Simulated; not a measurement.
Species: neutral radium. Configuration: [Hg] 6p5.5 7s2 6d0.5 (fractional occupations, a model configuration). All-electron calculation, scalar-relativistic Kohn-Sham, SCAN, spin-polarised, spherical densities, finite nucleus; open shells are filled with parallel spins first (spin-orbit coupling, left out, can overturn this in heavy ions); meta-GGA in the generalised Kohn-Sham scheme; Fermi nuclear charge, rms radius 5.7211 fm. Program: a radial shooting solver on a logarithmic mesh with Libxc functionals.

Radial electron density D(r) = 4 pi r^2 rho(r):

r (bohr)  D(r) (e/bohr)    spin D(r)
0.001276          24.27  -0.00000395
0.001497          29.84  -0.00000348
0.001757          36.42  -0.00000193
0.002062          44.08   0.00000157
0.002439          53.32   0.00000896
0.002862          63.18    0.0000221
0.003359          73.89    0.0000451
0.003941          85.10    0.0000844
0.004625          96.29     0.000150
0.005428          106.7     0.000256
0.006421          116.0     0.000436
0.007535          122.3     0.000706
0.008842          125.3      0.00112
0.01038           124.7      0.00172
0.01218           121.1      0.00257
0.01429           115.9      0.00373
0.0169            111.4      0.00527
0.01984           111.1      0.00697
0.02328           117.2      0.00868
0.02732           130.2      0.01000
0.03206           147.4       0.0104
0.03792           163.7      0.00926
0.0445            170.7      0.00672
0.05222           165.4      0.00367
0.06129           151.0      0.00211
0.07192           137.4      0.00433
0.0844            135.2       0.0109
0.09984           147.3       0.0191
0.1172            160.9       0.0216
0.1375            159.1       0.0143
0.1613            136.7      0.00256
0.1893            108.6     0.000674
0.2222            96.07       0.0170
0.2628            104.4       0.0405
0.3084            114.2       0.0414
0.362             105.7       0.0156
0.4248            79.80     -0.00200
0.4985            53.67       0.0273
0.5897            38.98       0.0856
0.692             34.34        0.106
0.812             30.47       0.0590
0.9529            23.60     -0.00169
1.118             16.22       0.0303
1.312             11.14        0.150
1.552             8.127        0.303
1.822             6.219        0.411
2.138             4.436        0.410
2.509             2.847        0.333
2.944             1.762        0.257
3.455             1.163        0.190
4.087            0.8388        0.127
4.796            0.6046       0.0770
5.628            0.3841       0.0438
6.605            0.2013       0.0225
7.751           0.08285      0.00956
9.096           0.02575      0.00329
10.76          0.005504     0.000891
12.63         0.0009274     0.000208
14.82         0.0001151    0.0000379

D(r) has 4 maxima, at r = 0.00935, 0.0449, 0.126, 0.313 bohr, and minima at 0.0185, 0.0798, 0.224 bohr, inside which lie 1.85, 10.90, 30.09 electrons.

Time and hardware: the calculation behind this took 0.68 s of wall time on one thread (processor not recorded).
